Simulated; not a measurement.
Reactions of `[SH][Cd][Cl]`.

Program: an electronic-structure code. Geometries: PBE0-D4/def2-TZVP. ΔE: electronic, gas phase. CBS: MP2 limit from def2 TZ/QZ plus the TZ coupled-cluster correction, frozen cores. This one scheme is used for every species. Functionals use def2-TZVPP. def2 core potentials past Kr. For Cd outer-core shells are correlated without core-valence functions, which leaves a few kJ/mol of doubt a bond. Each species was taken in one conformer, which may not be the lowest.

```tsv
reaction	ωB97M-V (kcal/mol)
`[SH][Cd][Cl]` + `OB(S)Cl` → `[SH][Cd][SH]` + `OB(Cl)Cl`	3.7
`[SH][Cd][Cl]` + `CSC(C)N` → `[NH2][Cd][Cl]` + `CSC(C)S`	22.9
`[SH][Cd][Cl]` + CH₃OH → `C[O][Cd][Cl]` + H₂S	23.7
`[SH][Cd][Cl]` + `[NH2][Al]([OH])[CH2][SiH3]` → `[OH][Cd][SH]` + `[NH2][Al]([Cl])[CH2][SiH3]`	20.0
`[SH][Cd][Cl]` + CH₄ → `[CH3][Cd][Cl]` + H₂S	24.5
```

(1) Give the CCSD(T)/CBS values in the same order. (Estimate.)

Largest T1 diagnostic: 0.016, for `C[O][Cd][Cl]`.

Answers

(1) Computed: 3.9, 21.9, 23.6, 19.5, 24.9 kcal/mol.

Wall times of runs on species here: PBE0-D4/def2-TZVP vibrational analysis (12 runs), 1.7 s to 3.4 min each. They ran on 2 to 4 threads of various AMD EPYC, Arm Neoverse and Intel Xeon processors (where recorded). Some shared hosts; development build.
